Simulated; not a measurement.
The numbers below are computed, except where a source is named.
Neutral radium, configuration [Rn] 6d0.5 7s1.5 (fractional occupations, a model configuration).

Code: a radial shooting solver on a logarithmic mesh with Libxc functionals. Model: scalar-relativistic Kohn-Sham, PBE, spin-unpolarised, spherical densities, finite nucleus; Fermi nuclear charge, rms radius 5.7211 fm.

Energy parts (eV):
total: -679275.46
kinetic: 784441.46
electron-nucleus: -1707697.34
Hartree: 255848.08
exchange-correlation: -11867.66

Orbitals (lengths in bohr, moments of r in powers of bohr; <r^-3> diverges for s and p1/2; r(max) is where P^2 peaks):
| orbital | occ. | eigenvalue (eV) | <r^2> | <r> | r(max) | <r^-3> |
|---|---|---|---|---|---|---|
| 1s | 2 | -104119.9 | 0.0002963 | 0.01457 | 0.008785 | - |
| 2s | 2 | -19137.05 | 0.004453 | 0.06121 | 0.05166 | - |
| 2p | 6 | -16133.67 | 0.003896 | 0.05640 | 0.04364 | 39410 |
| 3s | 2 | -4747.134 | 0.02853 | 0.1579 | 0.1459 | - |
| 3p | 6 | -3902.881 | 0.03012 | 0.1611 | 0.1476 | 9394 |
| 3d | 10 | -3117.649 | 0.02502 | 0.1463 | 0.1204 | 1084 |
| 4s | 2 | -1164.420 | 0.1334 | 0.3439 | 0.3260 | - |
| 4p | 6 | -888.0291 | 0.1543 | 0.3687 | 0.3463 | 2407 |
| 4d | 10 | -592.1161 | 0.1700 | 0.3842 | 0.3502 | 250.5 |
| 4f | 14 | -272.2987 | 0.1772 | 0.3877 | 0.3080 | 54.33 |
| 5s | 2 | -241.9185 | 0.5986 | 0.7318 | 0.6889 | - |
| 5p | 6 | -159.3951 | 0.7651 | 0.8255 | 0.7652 | 526.3 |
| 5d | 10 | -68.9653 | 1.129 | 0.9956 | 0.8810 | 42.30 |
| 6s | 2 | -34.6570 | 3.143 | 1.676 | 1.519 | - |
| 6p | 6 | -16.3610 | 4.980 | 2.099 | 1.835 | 74.11 |
| 7s | 1.5 | -3.1853 | 25.96 | 4.788 | 4.104 | - |
| 6d | 0.5 | -1.2068 | 23.90 | 4.413 | 3.054 | 1.711 |

The highest occupied level is 6d at -1.207 eV. Summed over all electrons, <r^2> = 110.0 bohr^2, which gives a Langevin (diamagnetic) susceptibility term of -87.1 x 10^-6 cm^3/mol. The density falls to 0.001 e/bohr^3 at r = 5.42 bohr.

Time and hardware: the calculation behind this took 0.19 s of wall time on one thread (processor not recorded).
